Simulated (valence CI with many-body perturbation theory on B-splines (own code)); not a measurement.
# Cm²²⁺ in brief

Level of theory: valence CI with perturbative core correlation (CI+MBPT): six valence electrons over a frozen Dirac-Fock core [Xe] 4f14, a basis of 7 s, 7 p, 8 d, 6 f, 4 g, 1 h functions for each j, with the one-electron correlation potential Σ1 (screened to all orders), the two-electron term Σ2, the three-electron term Σ3, Breit, model QED; selected single and double excitations, second order for the rest, scaled by the run's own slope (own B-spline code, finite nucleus).

No measured spectrum was set against this ion. As an estimate, terms of the open shell hold to 2 to 4 % of their energy, and close levels can change places. Not all symmetries were solved, so the list stops early. Among the levels kept, up to 560 cm⁻¹ of a level comes from second order outside the variational space, and about a tenth of that is noise between levels of different J, which matters for small intervals. Only levels of the ground parity were solved; by the run's estimate the other parity begins above the list, which can be wrong where configurations are misplaced.

Levels are named by their leading jj configuration (3d3/2^4 stands for four electrons in 3d with j = 3/2), which in mixed levels can hold well under half, so a name can repeat and another be missing.

Rates and lifetimes use the calculated energies. Strong lines usually hold to 10 to 20 %, long lifetimes can be off by a factor of two.

Problem. What is the ground level?

Solution. (5d3/2^4 5d5/2^2) J=4, composition 39 % 5d6 3F + 33 % 5d6 5D + 13 % 5d6 1G, g = 1.261.

Problem. Name the longest-lived excited levels whose lifetime is computed, and their main decay.

Solution. (5d3/2^4 5d5/2^2) J=2 at 13229 cm⁻¹ lives 440 s, mostly by E2 to (5d3/2^4 5d5/2^2) J=4; (5d3/2^4 5d5/2^2) J=0 at 44917 cm⁻¹ lives 1.54 s, mostly by E2 to (5d3/2^4 5d5/2^2) J=2.

Problem. How well does LS coupling describe the low levels?

Solution. Among the lowest 6 levels the leading LS term, summed over configurations, holds 48 % on average. For single configurations the figures are 48 % in LS and 95 % in jj coupling. Terms mix most in the J = 2 level at 13229 cm⁻¹, where the leading one holds 39 %.

Problem. What is the ionisation energy?

Solution. 581.82 eV; NIST lists 580 ± 4 eV (theoretical).

Cost: the calculation behind this took 38 min on one thread of Intel Xeon at 2.3 GHz. The host was shared, so the time is rough.
